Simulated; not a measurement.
One change: `F/C=[CH]\[GeH2][F]` becomes `F/C=C/[S][AlH2]`.

PBE0-D4/def2-TZVP geometries, multiplicity 1. Each molecule was computed in one conformer, which needn't be the lowest.

Scalar relativity is left out up to krypton.

```
                                        property  `F/C=[CH]\[GeH2][F]`
           HOMO energy (ωB97M-V/def2-TZVPP) / eV                -10.35
           HOMO–LUMO gap (B3LYP/def2-TZVPP) / eV                  7.08
               LUMO energy (PBE/def2-TZVPP) / eV                 -1.53
             HOMO–LUMO gap (PBE/def2-TZVPP) / eV                  5.33
            HOMO–LUMO gap (PBE0/def2-TZVPP) / eV                  7.55
size of the dipole moment (B3LYP/def2-TZVPP) / D                  2.02
```

Question: Give the same properties after the change, and the shifts. (Estimate.)

Answer: the program gave:
```tsv
property	`F/C=C/[S][AlH2]`	shift
HOMO energy (ωB97M-V/def2-TZVPP) / eV	-9.32	1.03
HOMO–LUMO gap (B3LYP/def2-TZVPP) / eV	5.46	-1.62
LUMO energy (PBE/def2-TZVPP) / eV	-2.19	-0.66
HOMO–LUMO gap (PBE/def2-TZVPP) / eV	3.78	-1.55
HOMO–LUMO gap (PBE0/def2-TZVPP) / eV	5.90	-1.65
size of the dipole moment (B3LYP/def2-TZVPP) / D	0.67	-1.35
```

With PBE0 the HOMO rises by 0.94 eV and the LUMO falls by 0.71 eV, so the gap narrows by about 1.65 eV. PBE moves the HOMO by 0.88 eV and ωB97M-V by 1.03 eV. Dipoles are sizes alone; their direction can turn.

B3LYP here is the variant with VWN-RPA as its local correlation; programs differ in this.

Positive LUMOs are unbound, so they and the gaps depend on the basis.

Wall times of runs on species here (9 atoms): PBE0-D4/def2-TZVPP single point (2 runs), 2.8 to 3.3 s each; wB97M-V/def2-TZVPP single point (2 runs), 10 to 11 s each; PBE0-D4/def2-TZVP relaxation (2 runs), 31 s to 3.6 min each. They ran on 4 threads of Arm Neoverse V1. The hosts were shared, so the times are rough. The program was a development build.
